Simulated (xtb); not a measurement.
xtb input (GFN2-xTB):

```bash
xtb mol.xyz --gfn 2 --sp --chrg 0 --uhf 5
```
mol.xyz:
```
1

Mn     0.00000000     0.00000000     0.00000000
```

Output:

```
-----------------------------------------------------------
     |                   =====================                   |
     |                           x T B                           |
     |                   =====================                   |
     |                         S. Grimme                         |
     |          Mulliken Center for Theoretical Chemistry        |
     |                    University of Bonn                     |
      -----------------------------------------------------------

   xtb is free software: you can redistribute it and/or modify it under
   the terms of the GNU Lesser General Public License as published by
   the Free Software Foundation, either version 3 of the License, or
   (at your option) any later version.

   xtb is distributed in the hope that it will be useful,
   but WITHOUT ANY WARRANTY; without even the implied warranty of
   MERCHANTABILITY or FITNESS FOR A PARTICULAR PURPOSE.  See the
   GNU Lesser General Public License for more details.

   Cite this work as:
   * C. Bannwarth, E. Caldeweyher, S. Ehlert, A. Hansen, P. Pracht,
     J. Seibert, S. Spicher, S. Grimme, WIREs Comput. Mol. Sci., 2020, 11,
     e01493. DOI: 10.1002/wcms.1493

   for GFN2-xTB:
   * C. Bannwarth, S. Ehlert and S. Grimme., J. Chem. Theory Comput., 2019,
     15, 1652-1671. DOI: 10.1021/acs.jctc.8b01176
   for GFN1-xTB:
   * S. Grimme, C. Bannwarth, P. Shushkov, J. Chem. Theory Comput., 2017,
     13, 1989-2009. DOI: 10.1021/acs.jctc.7b00118
   for GFN0-xTB:
   * P. Pracht, E. Caldeweyher, S. Ehlert, S. Grimme, ChemRxiv, 2019, preprint.
     DOI: 10.26434/chemrxiv.8326202.v1
   for GFN-FF:
   * S. Spicher and S. Grimme, Angew. Chem. Int. Ed., 2020, 59, 15665-15673.
     DOI: 10.1002/anie.202004239

   for ALPB and GBSA implicit solvation:
   * S. Ehlert, M. Stahn, S. Spicher, S. Grimme, J. Chem. Theory Comput.,
     2021, 17, 4250-4261. DOI: 10.1021/acs.jctc.1c00471

   for ddCOSMO and CPCM-X implicit solvation:
   * M. Stahn, S. Ehlert, S. Grimme, J. Phys. Chem. A,
     2023, XX, XXXX-XXXX. DOI: 10.1021/acs.jpca.3c04382

   for DFT-D4:
   * E. Caldeweyher, C. Bannwarth and S. Grimme, J. Chem. Phys., 2017,
     147, 034112. DOI: 10.1063/1.4993215
   * E. Caldeweyher, S. Ehlert, A. Hansen, H. Neugebauer, S. Spicher,
     C. Bannwarth and S. Grimme, J. Chem. Phys., 2019, 150, 154122.
     DOI: 10.1063/1.5090222
   * E. Caldeweyher, J.-M. Mewes, S. Ehlert and S. Grimme, Phys. Chem. Chem. Phys.
     2020, 22, 8499-8512. DOI: 10.1039/D0CP00502A

   for sTDA-xTB:
   * S. Grimme and C. Bannwarth, J. Chem. Phys., 2016, 145, 054103.
     DOI: 10.1063/1.4959605

   in the mass-spec context:
   * V. Asgeirsson, C. Bauer and S. Grimme, Chem. Sci., 2017, 8, 4879.
     DOI: 10.1039/c7sc00601b
   * J. Koopman and S. Grimme, ACS Omega 2019, 4, 12, 15120-15133.
     DOI: 10.1021/acsomega.9b02011

   for metadynamics refer to:
   * S. Grimme, J. Chem. Theory Comput., 2019, 155, 2847-2862
     DOI: 10.1021/acs.jctc.9b00143

   for SPH calculations refer to:
   * S. Spicher and S. Grimme, J. Chem. Theory Comput., 2021, 17, 1701-1714
     DOI: 10.1021/acs.jctc.0c01306

   for ONIOM refer to:
   * C. Plett, A. Katbashev, S. Ehlert, S. Grimme, M. Bursch,
     Phys. Chem. Chem. Phys., 2023, 25, 17860-17868. DOI: 10.1039/D3CP02178E

   for DIPRO refer to:
   * J. Kohn, N. Gildemeister, S. Grimme, D. Fazzi, A. Hansen,
     J. Chem. Phys., 2023, just accepted.

   for PTB refer to:
   * S. Grimme, M. Mueller, A. Hansen, J. Chem. Phys., 2023, 158, 124111.
     DOI: 10.1063/5.0137838

   with help from (in alphabetical order)
   P. Atkinson, C. Bannwarth, F. Bohle, G. Brandenburg, E. Caldeweyher
   M. Checinski, S. Dohm, S. Ehlert, S. Ehrlich, I. Gerasimov, C. Hölzer
   A. Katbashev, J. Kohn, J. Koopman, C. Lavigne, S. Lehtola, F. März, M. Müller,
   F. Musil, H. Neugebauer, J. Pisarek, C. Plett, P. Pracht, F. Pultar,
   J. Seibert, P. Shushkov, S. Spicher, M. Stahn, M. Steiner, T. Strunk,
   J. Stückrath, T. Rose, and J. Unsleber

   ID    Z sym.   atoms
    1   25 Mn     1

           -------------------------------------------------
          |                Calculation Setup                |
           -------------------------------------------------

           -------------------------------------------------
          |                 G F N 2 - x T B                 |
           -------------------------------------------------

        Reference                      10.1021/acs.jctc.8b01176
      * Hamiltonian:
        H0-scaling (s, p, d)           1.850000    2.230000    2.230000
        zeta-weighting                 0.500000
      * Dispersion:
        s8                             2.700000
        a1                             0.520000
        a2                             5.000000
        s9                             5.000000
      * Repulsion:
        kExp                           1.500000    1.000000
        rExp                           1.000000
      * Coulomb:
        alpha                          2.000000
        third order                    shell-resolved
        anisotropic                    true
        a3                             3.000000
        a5                             4.000000
        cn-shift                       1.200000
        cn-exp                         4.000000
        max-rad                        5.000000

          ...................................................
          :                      SETUP                      :
          :.................................................:
          :  # basis functions                  10          :
          :  # atomic orbitals                   9          :
          :  # shells                            3          :
          :  # electrons                         7          :
          :  max. iterations                   250          :
          :  Hamiltonian                  GFN2-xTB          :
          :  restarted?                      false          :
          :  GBSA solvation                  false          :
          :  PC potential                    false          :
          :  electronic temp.          300.0000000     K    :
          :  accuracy                    1.0000000          :
          :  -> integral cutoff          0.2500000E+02      :
          :  -> integral neglect         0.1000000E-07      :
          :  -> SCF convergence          0.1000000E-05 Eh   :
          :  -> wf. convergence          0.1000000E-03 e    :
          :  Broyden damping             0.4000000          :
          :  net charge                          0          :
          :  unpaired electrons                  5          :
          ...................................................

 iter      E             dE          RMSdq      gap      omega  full diag
   1     -2.4354353 -0.243544E+01  0.141E+01    1.42       1.4  T
   2     -2.4354353 -0.127010E-12  0.113E+01    1.39       1.4  T
   3     -2.4354353 -0.121680E-11  0.871E+00    1.30       1.3  T
   4     -2.4354353 -0.148352E-10  0.641E+00    1.17       1.2  T
   5     -2.4354353 -0.732943E-10  0.446E+00    1.04       1.0  T
   6     -2.4354353 -0.497546E-09  0.290E+00    0.90       0.9  T
   7     -2.4354354 -0.293782E-08  0.173E+00    0.79       0.8  T
   8     -2.4354354 -0.807153E-08  0.931E-01    0.71       0.7  T
   9     -2.4354354 -0.934198E-08  0.466E-01    0.66       0.7  T
  10     -2.4354354 -0.512343E-08  0.233E-01    0.63       0.6  T
  11     -2.4354354 -0.193214E-08  0.116E-01    0.62       0.6  T
  12     -2.4354354 -0.511862E-09  0.582E-02    0.61       0.6  T
  13     -2.4354354 -0.163296E-09  0.291E-02    0.61       0.6  T
  14     -2.4354354 -0.429923E-10  0.145E-02    0.60       0.6  T
  15     -2.4354354 -0.110258E-10  0.727E-03    0.60       0.6  T
  16     -2.4354354 -0.278932E-11  0.363E-03    0.60       0.6  T
  17     -2.4354354 -0.701217E-12  0.182E-03    0.60       0.6  T
  18     -2.4354354 -0.178080E-12  0.908E-04    0.60       0.6  T
  19     -2.4354354 -0.430767E-13  0.454E-04    0.60       0.6  T

   *** convergence criteria satisfied after 19 iterations ***

         #    Occupation            Energy/Eh            Energy/eV
      -------------------------------------------------------------
         1        1.2000           -0.2734861              -7.4419
         2        1.2000           -0.2734861              -7.4419
         3        1.2000           -0.2734861              -7.4419
         4        1.2000           -0.2734861              -7.4419
         5        1.2000           -0.2734861              -7.4419
         6        1.0000           -0.0929833              -2.5302 (HOMO)
         7        0.0000           -0.0708470              -1.9278 (LUMO)
         8        0.0000           -0.0708470              -1.9278
         9        0.0000           -0.0708470              -1.9278
      -------------------------------------------------------------
                  HL-Gap            0.0221362 Eh            0.6024 eV
             Fermi-level           -0.1786201 Eh           -4.8605 eV

 SCC (total)                   0 d,  0 h,  0 min,  0.002 sec
 SCC setup                      ...        0 min,  0.000 sec (  5.009%)
 Dispersion                     ...        0 min,  0.000 sec (  1.122%)
 classical contributions        ...        0 min,  0.000 sec (  0.309%)
 integral evaluation            ...        0 min,  0.000 sec ( 14.329%)
 iterations                     ...        0 min,  0.001 sec ( 69.187%)
 molecular gradient             ...        0 min,  0.000 sec (  4.365%)
 printout                       ...        0 min,  0.000 sec (  5.023%)

         :::::::::::::::::::::::::::::::::::::::::::::::::::::
         ::                     SUMMARY                     ::
         :::::::::::::::::::::::::::::::::::::::::::::::::::::
         :: total energy              -2.435435377098 Eh    ::
         :: gradient norm              0.000000000000 Eh/a0 ::
         :: HOMO-LUMO gap              0.602357363584 eV    ::
         ::.................................................::
         :: SCC energy                -2.435435377098 Eh    ::
         :: -> isotropic ES            0.004999547028 Eh    ::
         :: -> anisotropic ES          0.000000000000 Eh    ::
         :: -> anisotropic XC          0.000000000000 Eh    ::
         :: -> dispersion              0.000000000000 Eh    ::
         :: repulsion energy           0.000000000000 Eh    ::
         :: add. restraining           0.000000000000 Eh    ::
         :: total charge              -0.000000000167 e     ::
         :::::::::::::::::::::::::::::::::::::::::::::::::::::

           -------------------------------------------------
          |                Property Printout                |
           -------------------------------------------------

    * Orbital Energies and Occupations

         #    Occupation            Energy/Eh            Energy/eV
      -------------------------------------------------------------
         1        1.2000           -0.2734861              -7.4419
         2        1.2000           -0.2734861              -7.4419
         3        1.2000           -0.2734861              -7.4419
         4        1.2000           -0.2734861              -7.4419
         5        1.2000           -0.2734861              -7.4419
         6        1.0000           -0.0929833              -2.5302 (HOMO)
         7        0.0000           -0.0708470              -1.9278 (LUMO)
         8        0.0000           -0.0708470              -1.9278
         9        0.0000           -0.0708470              -1.9278
      -------------------------------------------------------------
                  HL-Gap            0.0221362 Eh            0.6024 eV
             Fermi-level           -0.1786201 Eh           -4.8605 eV

     #   Z          covCN         q      C6AA      α(0)
Note: The following floating-point exceptions are signalling: IEEE_UNDERFLOW_FLAG IEEE_DENORMAL
normal termination of xtb
     1  25 Mn       0.000    -0.000   827.465    82.120

 Mol. C6AA /au·bohr⁶  :        827.465471
 Mol. C8AA /au·bohr⁸  :      83649.311906
 Mol. α(0) /au        :         82.120052

Wiberg/Mayer (AO) data.
largest (>0.10) Wiberg bond orders for each atom

 ---------------------------------------------------------------------------
     #   Z sym  total        # sym  WBO       # sym  WBO       # sym  WBO
 ---------------------------------------------------------------------------
     1  25 Mn   0.000
 ---------------------------------------------------------------------------

molecular dipole:
                 x           y           z       tot (Debye)
 q only:        0.000       0.000       0.000
   full:        0.000       0.000       0.000       0.000
molecular quadrupole (traceless):
                xx          xy          yy          xz          yz          zz
 q only:        0.000       0.000       0.000       0.000       0.000       0.000
  q+dip:        0.000       0.000       0.000       0.000       0.000       0.000
   full:        0.000       0.000       0.000       0.000       0.000       0.000

           -------------------------------------------------
          | TOTAL ENERGY               -2.435435377098 Eh   |
          | GRADIENT NORM               0.000000000000 Eh/α |
          | HOMO-LUMO GAP               0.602357363584 eV   |
           -------------------------------------------------

------------------------------------------------------------------------
------------------------------------------------------------------------
 total:
 SCF:
```

GFN2-xTB fills this sextet as 3d⁶4s¹, with the sixth d electron spread evenly over the five d orbitals (occupation 1.2 each). The real Mn atom's ground state is 3d⁵4s² (⁶S); the energy and gap above belong to the 3d⁶4s¹ filling.
